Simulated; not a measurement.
`CC[O][Ti]([F])([F])[F]` + NH₃ → `[NH2][Ti]([F])([F])[F]` + ethanol  (ligand exchange at a Ti–O bond)

Isolated molecules relaxed with PBE0-D4/def2-TZVP; ΔE leaves out vibrations. CCSD(T)/CBS adds triple-zeta CCSD(T) − MP2 to the extrapolated MP2 energy (def2 sets, frozen cores). This one scheme is used for every species. Functionals use def2-TZVPP. For Ti outer-core shells are correlated without core-valence functions, which leaves a few kJ/mol of doubt a bond. Scalar relativity is left out up to krypton. One conformer a species, not always the lowest.

| species | BLYP-D4 energy (Eh) |
| --- | --- |
| `CC[O][Ti]([F])([F])[F]` | -1303.92657 |
| NH₃ | -56.56219 |
| `[NH2][Ti]([F])([F])[F]` | -1205.40642 |
| `CCO` | -155.05088 |

Q: Work out ΔE.

A: ΔE = (-1205.40642) + (-155.05088) − (-1303.92657) − (-56.56219) = 0.03146 Eh = +19.7 kcal/mol. CCSD(T)/CBS gives +18.8 kcal/mol.

Largest T1 diagnostic among the species: 0.024, so the coupled-cluster value is less sure than usual.

From r2SCAN to r2SCAN0 (25 % exact exchange), in def2-TZVPP and without D4, ΔE moves by −0.8 kcal/mol. The D4 term adds +0.7 kcal/mol with B3LYP and +0.5 kcal/mol with PBE0; it sums over pairs of atoms, weighted by their polarisabilities, and B3LYP, whose exchange is more repulsive, gets the larger term. At CCSD(T), def2-SVP lies +4.3 kcal/mol from the extrapolated value and def2-TZVPP +0.8 kcal/mol.

B3LYP here is the variant with VWN-RPA as its local correlation; programs differ in this.

Wall times of runs on species here (4 to 12 atoms): BLYP-D4/def2-TZVPP single point (4 runs), 0.46 to 2 s each on 2 to 4 threads, plus one NVIDIA H100 GPU for one of the runs; PBE0-D4/def2-TZVP vibrational analysis (4 runs), 7.5 s to 2.6 min each on 2 to 4 threads, plus one NVIDIA H100 GPU for one of the runs. The processor was AMD EPYC 7R13 (where recorded). Some hosts and some GPUs were shared with other jobs. The program was a development build.
